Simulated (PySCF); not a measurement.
Computed vibrations of [Tm(Cp)]2+

[Tm(Cp)]2+ (singlet in the valence; each metal's 4f electrons, 12 of them, lie in its core potential, out of spins and levels). PySCF 2.14.0, RKS PBE0, Tm lcecp-1-SVP with ECP58, C def2-SVP, H def2-SVP; non-relativistic Hamiltonian with scalar-relativistic core potentials where named; density fitting; no spin-orbit coupling. Central differences of gradients.

```xyz
11

Tm    0.0000    0.0000   -0.5971
C     1.2115    0.0000    1.5476
C     0.3744    1.1522    1.5476
C    -0.9801    0.7121    1.5476
C    -0.9801   -0.7121    1.5476
C     0.3744   -1.1522    1.5476
H     2.3063    0.0000    1.5896
H     0.7127    2.1935    1.5896
H    -1.8659    1.3556    1.5896
H    -1.8659   -1.3556    1.5896
H     0.7127   -2.1935    1.5896
```

Run from Python with OMP_NUM_THREADS=2. Where DIIS fails, smearing, a level shift and second-order steps follow.
It took 2.5 min on 2 threads of Intel(R) Xeon(R) Platinum 8259CL CPU @ 2.50GHz (Skylake/Cascade Lake), on a shared host.

(1) What are the harmonic wavenumbers and infrared intensities?

(2) Is this a minimum?

An lcecp potential fixes the number of 4f electrons, so in runs with it no electron can move into or out of that shell.

## Answers

(1) Modes are labelled in C5v; negative numbers are unstable modes, those under 60 cm⁻¹ near the noise; a finer grid moves soft modes by up to 10 cm⁻¹.
```tsv
cm⁻¹	km/mol	symmetry
282	1.6	e1
282	1.6	e1
334	2.4	a1
573	0.0	e2
573	0.0	e2
845	0.0	e2
845	0.0	e2
875	127.4	a1
893	7.2	e1
893	7.2	e1
959	0.0	e2
959	0.0	e2
1032	19.4	e1
1032	19.4	e1
1080	0.0	e2
1080	0.0	e2
1147	5.7	a1
1270	0.0	a2
1422	0.0	e2
1422	0.0	e2
1466	23.8	e1
1466	23.8	e1
3211	0.0	e2
3211	0.0	e2
3220	99.6	e1
3220	99.6	e1
3232	11.2	a1
```

(2) Yes. Ideal gas at 298.15 K and 1 bar: S = 315.8 J/(mol K), Cp = 86.9 J/(mol K), H − H(0 K) = 15.7 kJ/mol (rigid rotor, harmonic modes, spin degeneracy alone, that of the 4f electrons in the core included).
